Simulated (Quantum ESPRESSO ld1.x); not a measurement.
Md II, 100 electrons, occupied as [Rn] 5f14 (not the ground configuration). All-electron calculation, scalar-relativistic Kohn-Sham, LDA (Slater exchange, Perdew-Zunger correlation), spin-polarised, spherical densities, point nucleus. Program: ld1.x of Quantum ESPRESSO 7.5.

Normalised radial functions P(r) = r R(r), r in bohr:

```
   r/bohr * 5d, o 5f (the largest magnitude, 1.28, reaches the edge; | marks zero, & curves that meet)
 0.002165                             &
 0.002911                             &
 0.003883                             &
 0.005221                             &
 0.007019                             &
 0.009437                             &
  0.01259                             o*
  0.01692                             o*
  0.02275                             o *
  0.03059                             o   *
   0.0408                             |o     *
  0.05485                             |o        *
  0.07375                             |  o        *
  0.09915                             |    o    *
   0.1322                             | *     o
   0.1778                   *         |          o
    0.239            *                |         o
   0.3214                     *       |   o
   0.4321                      o      |           *
   0.5763            o                |                          *
   0.7748        o                    |                          *
    1.042          o                  |               *
    1.401               o             |     *
    1.868                    o        | *
    2.511                        o    *
    3.377                          o  *
     4.54                            o*
```

5d: eigenvalue -142.38 eV, 2 radial nodes at r = 0.138, 0.368 bohr, <r> = 0.730 bohr, 90 % of the charge inside 1.06 bohr. 5f: eigenvalue -7.222 eV, 1 radial node at r = 0.363 bohr, <r> = 1.14 bohr, 90 % of the charge inside 1.89 bohr.

Cost: the run behind this took 2 s on one thread (processor not recorded).
